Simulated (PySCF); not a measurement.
**Related systems: substituted PAH**

All values: TDA wB97X-D/def2-SVP, gas phase, PySCF SCF with an in-house response code, fitting set def2-universal-JFIT up to Ne and JKFIT beyond, grid level 1 (kernel 0), vertical, one conformer each, geometries GFN2-xTB; core orbitals frozen in the response, virtual orbitals above 1.5 Eh left out. The lowest 6 singlets were sought, and the brightest is taken among them. The runs took 9 to 30 CPU minutes each on shared server CPUs.

Some members have small gaps, where a closed-shell solution may not be the ground state. Spin-orbit coupling is left out, which matters for the heavier atoms here. The basis has no diffuse functions, so the polarisability comes out too low.

| system | formula | HOMO-LUMO gap / eV | S1 / eV | LUMO / eV | polarisability / bohr³ | f(S1) |
| --- | --- | --- | --- | --- | --- | --- |
| c1ccc(P(c2ccccc2)c2cccc3c2ccc2c3ccc3c2ccc2c3ccc3c4ccc5c6ccccc6ccc5c4ccc32)cc1 | C50H31P | 7.26 | 3.84 | -0.11 | 671 | 0.010 |
| c1ccc2c(c1)ccc1c2ccc2c1ccc1c2ccc2c3ccc4c5ccccc5ccc4c3cpc21 | C37H21P | 6.95 | 3.71 | -0.49 | 516 | 0.008 |
| FC1(F)C=c2c(ccc3c2ccc2c3ccc3c4ccc5ccccc5c4ccc23)=c2ccc3c(c21)[Se]C=CC=3 | C37H20F2Se | 4.35 | 1.96 | -1.82 | 623 | 0.843 |
| COc1cc2c3ccc4c5ccccc5ccc4c3ccc2c2c(C=O)cc3c4ccc5ccccc5c4ccc3c12 | C40H24O2 | 6.81 | 3.64 | -0.62 | 535 | 0.186 |
| CC(=O)c1cc2c3ccccc3ccc2c2ccc3c4ccc5c6ccc7ccccc7c6cc(C(C)=O)c5c4ccc3c12 | C42H26O2 | 7.06 | 3.71 | -0.52 | 549 | 0.008 |

Hardware for the timed run behind this: 4 threads of Arm Neoverse V2. The host was shared with other jobs.
